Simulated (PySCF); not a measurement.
C6H4BrNO2.
SMILES: `O=[N+]([O-])c1ccc(Br)cc1`

Computed with PySCF at wB97X-D/def2-SVPD, non-relativistic, on one gas-phase PBE0-D3(BJ)/def2-SVP geometry that isn't relaxed in the solvent. The solvent is an IEF-PCM continuum (van der Waals radii × 1.2), and excitations are vertical TDDFT with non-equilibrium linear response and a frozen core. The model holds no explicit solvent molecules, cavitation or dispersion. Spin–orbit coupling is left out although an atom past zinc is present.

```json
{"run": "gas", "E − E(gas) (kcal/mol)": "0.00", "HOMO (eV)": "-9.63", "HOMO–LUMO gap (eV)": "8.48", "dipole (D)": "3.16", "lowest singlet (eV)": "4.07", "static polarisability (au)": "109.7"}
{"run": "P", "E − E(gas) (kcal/mol)": "-4.36", "HOMO (eV)": "-9.44", "HOMO–LUMO gap (eV)": "8.31", "dipole (D)": "3.74", "lowest singlet (eV)": "4.15", "static polarisability (au)": "141.1"}
{"run": "Q", "E − E(gas) (kcal/mol)": "-5.96", "HOMO (eV)": "-9.40", "HOMO–LUMO gap (eV)": "8.25", "dipole (D)": "3.94", "lowest singlet (eV)": "4.18", "static polarisability (au)": "156.0"}
```

The runs were made in chloroform and methanol. Which run belongs to which solvent?

P = chloroform, Q = methanol. The dielectric constants are 4.711 (chloroform), 32.61 (methanol), and the energy falls further as ε rises. The optical constants n² used for the excitations are 2.09, 1.77 in the same order. In this model the ground state sees the solvent through ε alone.

How constant is the ratio of the lowering to (ε − 1)/(2ε + 1)?

```csv
solvent,(ε − 1)/(2ε + 1),E − E(gas) (kcal/mol),ratio (kcal/mol),polarisation term (kcal/mol)
chloroform,0.356,-4.36,-12.2,-4.84
methanol,0.477,-5.96,-12.5,-6.86
```

The ratio changes by +1.9 % in size from chloroform to methanol. The polarisation term is half the interaction of the solute with the induced surface charges.

Conformer computed: `[O:1]=[N+:2]([O-:3])[c:4]1[cH:5][cH:6][c:7]([Br:8])[cH:9][cH:10]1`: O1–N2–C4–C5 1°.

wB97X-D is run here without its empirical dispersion term; that term would change no orbital, density or response property at a fixed geometry.

Run times: 3 timed runs behind this (TDDFT wB97X-D/def2-SVPD; inputs of 14 atoms) took 51 to 67 s of wall time each, on one thread of Intel Xeon 6975P-C. The hosts were shared with other jobs.
